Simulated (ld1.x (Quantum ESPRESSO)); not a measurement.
**Logarithmic derivatives: iodine, ultrasoft**

ld1.x (Quantum ESPRESSO) 7.5 input, shortened:

```
&input
   title='I', zed=53., rel=1, dft='PBE', iswitch=3,
   config='[Kr] 4d10 5s1 5p6'
 /
 &inputp
   pseudotype=3, tm=.true., lloc=-1, rcloc=2.25,
   nlcc=.false.
 /
4
5S  1  0   1.00   0.00  1.45  1.85  0.0
5S  1  0   0.00  -1.00  1.45  1.85  0.0
5P  2  1   6.00   0.00  1.80  2.50  0.0
5P  2  1   0.00   0.35  1.80  2.50  0.0
 &test
   configts(1)='5s1 5p6'
 /
```

The phase is arctan(r·u′/u) with u = r·R(r), unwrapped; energies in Ry, scanned from -3 to 5 Ry. A pole is an energy at which the radial function vanishes at the test radius. The pseudo phase is shifted by a multiple of π to meet the all-electron one at the reference energy, and phase errors are pseudo minus all-electron; the curves can meet again beyond the range given. Levels narrower than the energy grid can be missing from the lists of poles.

```json
{"channel": "s", "radius (bohr)": "2.71", "reference energy (Ry)": "-1.33", "poles, all-electron": "-0.68", "poles, pseudo": "-0.68", "unbroken range about the reference energy with phases within 0.05 rad": "the whole range", "phase error 1 Ry above the reference energy (rad)": "-0.000"}
{"channel": "p", "radius (bohr)": "2.71", "reference energy (Ry)": "-0.56", "poles, all-electron": "0.59", "poles, pseudo": "0.59", "unbroken range about the reference energy with phases within 0.05 rad": "below 3.3", "phase error 1 Ry above the reference energy (rad)": "+0.000"}
```

Phases in the p channel:

| E (Ry) | all-electron | pseudo |
| --- | --- | --- |
| -3.00 | 1.311 | 1.311 |
| -2.76 | 1.293 | 1.292 |
| -2.52 | 1.270 | 1.270 |
| -2.28 | 1.242 | 1.241 |
| -2.04 | 1.203 | 1.202 |
| -1.80 | 1.148 | 1.148 |
| -1.56 | 1.065 | 1.064 |
| -1.32 | 0.921 | 0.920 |
| -1.08 | 0.630 | 0.630 |
| -0.84 | 0.001 | 0.001 |
| -0.60 | -0.762 | -0.762 |
| -0.36 | -1.162 | -1.162 |
| -0.12 | -1.350 | -1.350 |
| 0.12 | -1.455 | -1.455 |
| 0.36 | -1.524 | -1.524 |
| 0.60 | -1.573 | -1.573 |
| 0.84 | -1.613 | -1.612 |
| 1.08 | -1.646 | -1.646 |
| 1.32 | -1.677 | -1.677 |
| 1.56 | -1.707 | -1.707 |
| 1.80 | -1.739 | -1.738 |
| 2.04 | -1.773 | -1.773 |
| 2.28 | -1.812 | -1.813 |
| 2.52 | -1.861 | -1.863 |
| 2.76 | -1.923 | -1.929 |
| 3.00 | -2.011 | -2.024 |
| 3.24 | -2.143 | -2.176 |
| 3.48 | -2.362 | -2.446 |
| 3.72 | -2.743 | -2.946 |
| 3.96 | -3.302 | -3.591 |
| 4.20 | -3.797 | -4.030 |
| 4.44 | -4.096 | -4.264 |
| 4.68 | -4.269 | -4.399 |
| 4.92 | -4.376 | -4.486 |

Timing: the run behind this took 2.2 s of wall time on one thread (processor not recorded).
